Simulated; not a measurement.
Results of a calculation; reference values are marked as such.
Question: Excited configurations of Md+: one electron is placed in a higher orbital outside [Rn] 5f13. The ground configuration is [Rn] 5f13 7s1. Code: a radial shooting solver on a logarithmic mesh with Libxc functionals. Model: scalar-relativistic Kohn-Sham, LDA (Slater exchange, Perdew-Wang correlation), spin-polarised, spherical densities, finite nucleus; open shells are filled with parallel spins first (spin-orbit coupling, left out, can overturn this in heavy ions); Fermi nuclear charge, rms radius 5.89 fm (estimated from 0.836 A^(1/3) + 0.57 fm). Excitation = E - E(ground); binding = E(ion) - E, where the ion is the core of charge +2; n* = 2/sqrt(2 binding) in atomic units, and the quantum defect is n - n*.

| outer orbital | excitation (eV) | binding (eV) | n* | quantum defect | eigenvalue (eV) | <r> (bohr) |
|---|---|---|---|---|---|---|
| 6d | 3.626 | 9.592 | 2.382 | 3.618 | -6.178 | 3.078 |
| 6f | 9.662 | 3.555 | 3.913 | 2.087 | -2.579 | 8.601 |
| 7p | 4.795 | 8.422 | 2.542 | 4.458 | -6.469 | 4.690 |
| 7d | 8.537 | 4.680 | 3.410 | 3.590 | -3.576 | 7.695 |

Estimate the row for 7f.

Answer: excitation (eV) 10.848; binding (eV) 2.369; n* 4.793; quantum defect 2.207; eigenvalue (eV) -1.829; <r> (bohr) 14.85. The Delta-SCF ionisation energy is 13.217 eV (NIST Atomic Spectra Database: 12.4 eV, semi-empirical). Self-interaction in the functional shifts the binding energies and quantum defects, so they are the method's values and not measured ones. Open shells are spherical and high-spin; term and fine-structure splittings are not resolved. Spin-orbit splitting is averaged out at the scalar-relativistic level.

Run times: 7 timed runs behind this took 0.51 to 0.71 s of wall time each (median 0.54 s), on one thread (processor not recorded).
